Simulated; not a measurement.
Results of a calculation; reference values are marked as such.
Species: Np54+. Configuration: [Kr] 4d3 (the NIST ground configuration).

Code: a radial shooting solver on a logarithmic mesh with Libxc functionals. Model: Dirac Kohn-Sham, PBE, spin-unpolarised, spherical densities, point nucleus; open shells are shared between the two j in proportion to 2j + 1.

Energy parts (eV):
total: -725868.14
kinetic: 909921.69
electron-nucleus: -1764668.62
Hartree: 138926.44
exchange-correlation: -10047.65

Orbitals (lengths in bohr, moments of r in powers of bohr; <r^-3> diverges for s and p1/2; r(max) is where P^2 peaks):
[
 {"orbital": "1s1/2", "occ.": "2", "eigenvalue (eV)": "-121853.8", "r(max)": "0.007951", "<r>": "0.01342", "<r^-3>": "-"},
 {"orbital": "2s1/2", "occ.": "2", "eigenvalue (eV)": "-25211.24", "r(max)": "0.04770", "<r>": "0.05551", "<r^-3>": "-"},
 {"orbital": "2p1/2", "occ.": "2", "eigenvalue (eV)": "-24419.29", "r(max)": "0.03396", "<r>": "0.04490", "<r^-3>": "-"},
 {"orbital": "2p3/2", "occ.": "4", "eigenvalue (eV)": "-20372.59", "r(max)": "0.04302", "<r>": "0.05525", "<r^-3>": "36810"},
 {"orbital": "3s1/2", "occ.": "2", "eigenvalue (eV)": "-8459.568", "r(max)": "0.1340", "<r>": "0.1431", "<r^-3>": "-"},
 {"orbital": "3p1/2", "occ.": "2", "eigenvalue (eV)": "-8110.641", "r(max)": "0.1240", "<r>": "0.1343", "<r^-3>": "-"},
 {"orbital": "3p3/2", "occ.": "4", "eigenvalue (eV)": "-7148.571", "r(max)": "0.1415", "<r>": "0.1519", "<r^-3>": "9489"},
 {"orbital": "3d3/2", "occ.": "4", "eigenvalue (eV)": "-6616.483", "r(max)": "0.1086", "<r>": "0.1307", "<r^-3>": "1689"},
 {"orbital": "3d5/2", "occ.": "6", "eigenvalue (eV)": "-6420.774", "r(max)": "0.1132", "<r>": "0.1359", "<r^-3>": "1294"},
 {"orbital": "4s1/2", "occ.": "2", "eigenvalue (eV)": "-3931.719", "r(max)": "0.2853", "<r>": "0.2889", "<r^-3>": "-"},
 {"orbital": "4p1/2", "occ.": "2", "eigenvalue (eV)": "-3776.294", "r(max)": "0.2797", "<r>": "0.2841", "<r^-3>": "-"},
 {"orbital": "4p3/2", "occ.": "4", "eigenvalue (eV)": "-3459.339", "r(max)": "0.3075", "<r>": "0.3103", "<r^-3>": "3248"},
 {"orbital": "4d3/2", "occ.": "1.2", "eigenvalue (eV)": "-3225.302", "r(max)": "0.2901", "<r>": "0.2969", "<r^-3>": "576.7"},
 {"orbital": "4d5/2", "occ.": "1.8", "eigenvalue (eV)": "-3160.647", "r(max)": "0.2974", "<r>": "0.3040", "<r^-3>": "435.3"}
]

The highest occupied level is 4d5/2 at -3160.6 eV. The density falls to 0.001 e/bohr^3 at r = 0.83 bohr.

Run time: the run behind this took 0.1 s on one thread (processor not recorded).
